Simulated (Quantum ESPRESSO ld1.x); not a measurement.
Md III, 99 electrons, occupied as [Hg] 5f13 6p5.5 6d0.5 (fractional occupations, a model configuration). All-electron calculation, Dirac Kohn-Sham, LDA (Slater exchange, VWN5 correlation), spin-unpolarised, spherical densities, point nucleus; open shells are shared between the two j in proportion to 2j + 1. Program: ld1.x of Quantum ESPRESSO 7.5.

Normalised radial functions P(r) = r R(r) (large component), r in bohr:

```
   r/bohr * 5f7/2, o 7s1/2 (the largest magnitude, 1.03, reaches the edge; | marks zero, & curves that meet)
 0.001816                             *o
 0.002521                             *o
 0.003472                             *o
 0.004819                             *o
 0.006637                             *o
 0.009213                             *o
  0.01269                             &
  0.01761                            o*
  0.02426                           o *
  0.03367                           o *
  0.04674                            o|*
  0.06437                             |o*
  0.08936                             |  o *
   0.1231                             |o        *
   0.1708                          o  |             *
   0.2352                         o   |            *
   0.3266                             |o   *
   0.4497                   *         |     o
   0.6243      *                      o
   0.8597  *                  o       |
    1.193       *               o     |
    1.644               *             |    o
    2.282                      *      |               o
    3.167                          *  |                o
    4.362                            *|         o
    6.055                             *  o
    8.338                             &
    11.58                             &
```

5f7/2: eigenvalue -20.964 eV, 1 radial node at r = 0.366 bohr, <r> = 1.09 bohr, 90 % of the charge inside 1.77 bohr. 7s1/2 (empty): eigenvalue -16.755 eV, 6 radial nodes at r = 0.0128, 0.0542, 0.140, 0.304, 0.633, 1.46 bohr, <r> = 3.11 bohr, 90 % of the charge inside 4.45 bohr.

Time and hardware: the calculation behind this took 1.8 s of wall time on one thread (processor not recorded).
